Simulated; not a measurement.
All-electron atom: Po21+ in [Kr] 4d10 4f14 5s2 5p1.

All-electron calculation, non-relativistic Kohn-Sham, LDA (Slater exchange, Perdew-Wang correlation), spin-unpolarised, spherical densities, point nucleus; relativity is left out, which matters for an element this heavy. Program: a radial shooting solver on a logarithmic mesh with Libxc functionals.

Energy parts (eV):
total: -557961.73
kinetic: 557810.97
electron-nucleus: -1295299.55
Hartree: 189021.97
exchange-correlation: -9495.12

Orbitals (lengths in bohr, moments of r in powers of bohr; <r^-3> diverges for s and p1/2):
orbital	occ.	eigenvalue (eV)	<r^2>	<1/r>	<r^4>	<r^-3>
1s	2	-83529.31	0.0004340	83.40	4.742e-07	-
2s	2	-14576.52	0.006711	19.70	0.00007535	-
2p	6	-14074.62	0.004938	19.74	0.00004694	21150
3s	2	-3884.602	0.04105	7.685	0.002499	-
3p	6	-3643.573	0.03762	7.648	0.002189	4688
3d	10	-3192.652	0.02873	7.590	0.001428	843.9
4s	2	-1249.970	0.1895	3.428	0.05103	-
4p	6	-1142.592	0.1919	3.350	0.05341	1166
4d	10	-943.4820	0.1945	3.192	0.05800	189.9
4f	14	-671.3353	0.1932	2.929	0.06594	45.85
5s	2	-564.0538	0.7256	1.686	0.7120	-
5p	1	-520.8541	0.7726	1.624	0.8135	329.9

The highest occupied level is 5p at -520.85 eV. For comparison, the ionisation energy in NIST's Atomic Spectra Database is 590 eV (theoretical). In exact Kohn-Sham theory the highest level is minus the ionisation energy; the functional's error, spin-orbit coupling or QED terms that a run lacks, the filling of open shells and the uncertainty of a tabulated value can all part the two. Virial ratio -V/T = 2.00027.

Beside tabulated values, note that spin-unpolarised runs miss the spin-polarisation part of the exchange energy of open shells.

The run behind this took 0.1 s of wall time on one thread (processor not recorded).
